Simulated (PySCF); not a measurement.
# Computed vibrations of ThO2(H2O)5

ThO2(H2O)5 (singlet). PySCF 2.14.0, RKS BP86, Th Stuttgart RSC 1997 with ECP60, O def2-SVP, H def2-SVP; non-relativistic Hamiltonian with scalar-relativistic core potentials where named; density fitting; no spin-orbit coupling. Central differences of gradients.

```xyz
18

Th    0.0000    0.0000    0.0000
O     0.0000    0.0000    1.9904
O     0.0000    0.0000   -1.9904
O     2.7128   -0.2177    0.0000
H     2.9939    0.3045    0.7776
H     2.9939    0.3045   -0.7776
O     1.0454    2.5128    0.0000
H     0.6355    2.9415    0.7776
H     0.6355    2.9415   -0.7776
O    -2.0667    1.7707    0.0000
H    -2.6011    1.5134    0.7776
H    -2.6011    1.5134   -0.7776
O    -2.3227   -1.4184    0.0000
H    -2.2431   -2.0061    0.7776
H    -2.2431   -2.0061   -0.7776
O     0.6312   -2.6473    0.0000
H     1.2148   -2.7533    0.7776
H     1.2148   -2.7533   -0.7776
```

Run from Python with OMP_NUM_THREADS=4. Where DIIS fails, smearing, a level shift and second-order steps follow.
It took 4.8 min on 4 threads of Arm Neoverse V1 (shared host).

**Question.** What are the harmonic wavenumbers and infrared intensities?

**Answer.** Modes are labelled in C5h; negative numbers are unstable modes, those under 60 cm⁻¹ near the noise; a finer grid moves soft modes by up to 10 cm⁻¹.
| cm⁻¹ | km/mol | symmetry |
| --- | --- | --- |
| -124 | – | e1'' |
| -124 | – | e1'' |
| -75 | – | e2'' |
| -75 | – | e2'' |
| -65 | – | e1' |
| -65 | – | e1' |
| -44 | – | a'' |
| 69 | 25.6 | e1' |
| 69 | 25.6 | e1' |
| 96 | 0.0 | e2' |
| 96 | 0.0 | e2' |
| 204 | 0.0 | e2' |
| 204 | 0.0 | e2' |
| 210 | 162.8 | a'' |
| 222 | 0.0 | a' |
| 223 | 70.9 | e1' |
| 223 | 70.9 | e1' |
| 237 | 0.0 | e1'' |
| 237 | 0.0 | e1'' |
| 254 | 0.0 | e2'' |
| 254 | 0.0 | e2'' |
| 388 | 0.0 | e2' |
| 388 | 0.0 | e2' |
| 392 | 685.5 | e1' |
| 392 | 685.5 | e1' |
| 407 | 0.0 | a' |
| 456 | 0.0 | e2'' |
| 456 | 0.0 | e2'' |
| 465 | 0.0 | e1'' |
| 465 | 0.0 | e1'' |
| 474 | 25.4 | a'' |
| 672 | 0.0 | a' |
| 673 | 550.5 | a'' |
| 1541 | 0.0 | e2' |
| 1541 | 0.0 | e2' |
| 1548 | 178.6 | e1' |
| 1548 | 178.6 | e1' |
| 1557 | 0.0 | a' |
| 3660 | 71.2 | e1' |
| 3660 | 71.2 | e1' |
| 3660 | 0.0 | e2' |
| 3660 | 0.0 | e2' |
| 3661 | 0.0 | a' |
| 3762 | 0.0 | e1'' |
| 3762 | 0.0 | e1'' |
| 3762 | 0.0 | e2'' |
| 3762 | 0.0 | e2'' |
| 3762 | 433.0 | a'' |

**Question.** Is this a minimum?

**Answer.** No: 7 unstable; the lowest moves the atoms so:
```
Th   0.00  0.00  0.00
O   -0.20 -0.03  0.00
O    0.20  0.03  0.00
O    0.00  0.00 -0.07
H    0.22  0.20 -0.29
H   -0.22 -0.20 -0.29
O    0.00  0.00 -0.03
H   -0.06  0.13 -0.13
H    0.06 -0.13 -0.13
O    0.00  0.00  0.06
H    0.21  0.02  0.21
H   -0.21 -0.02  0.21
O    0.00  0.00  0.06
H    0.05  0.27  0.26
H   -0.05 -0.27  0.26
O    0.00  0.00 -0.02
H    0.04 -0.03 -0.05
H   -0.04  0.03 -0.05
```
